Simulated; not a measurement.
Ra24+, configuration [Kr] 4d10 4f14 5s2 5p2.

Calculated with a radial shooting solver on a logarithmic mesh with Libxc functionals: scalar-relativistic Kohn-Sham, r2SCAN, spin-polarised, spherical densities, finite nucleus; open shells are filled with parallel spins first (spin-orbit coupling, left out, can overturn this in heavy ions); meta-GGA in the generalised Kohn-Sham scheme; Fermi nuclear charge, rms radius 5.7211 fm.

Energy parts (hartree):
total: -24735.3479
kinetic: 28600.0500
electron-nucleus: -60776.6443
Hartree: 7855.1938
exchange-correlation: -413.9474

Orbitals (lengths in bohr, moments of r in powers of bohr):
orbital	occ.	eigenvalue (hartree)	<r^4>
1s up	1	-3853.400	2.477e-07
1s down	1	-3853.366	2.477e-07
2s up	1	-727.5864	0.00003459
2s down	1	-727.5790	0.00003459
2p up	3	-616.7567	0.00003023
2p down	3	-616.7367	0.00003023
3s up	1	-197.2011	0.001219
3s down	1	-197.1900	0.001219
3p up	3	-165.9224	0.001412
3p down	3	-165.9074	0.001411
3d up	5	-136.8548	0.001086
3d down	5	-136.8380	0.001086
4s up	1	-64.49210	0.02481
4s down	1	-64.45974	0.02478
4p up	3	-54.14762	0.03332
4p down	3	-54.11604	0.03319
4d up	5	-43.04541	0.04146
4d down	5	-43.00801	0.04111
4f up	7	-31.08464	0.04678
4f down	7	-31.04152	0.04604
5s up	1	-28.40232	0.3576
5s down	1	-28.12397	0.3538
5p up	2	-24.80332	0.4936
5p down	0	-24.51795	0.4944

The highest occupied level is 5p up at -674.93 eV. The electron density at the nucleus is 4.848e+06 e/bohr^3 (large components only). The density falls to 0.001 e/bohr^3 at r = 1.55 bohr. The spin density at the nucleus is -62.82 e/bohr^3 (1s -22.89, 2s 10.17, 3s 16.73, 4s 18.75, 5s -85.58).

The calculation behind this took 0.27 s (wall time) on one thread (processor not recorded).
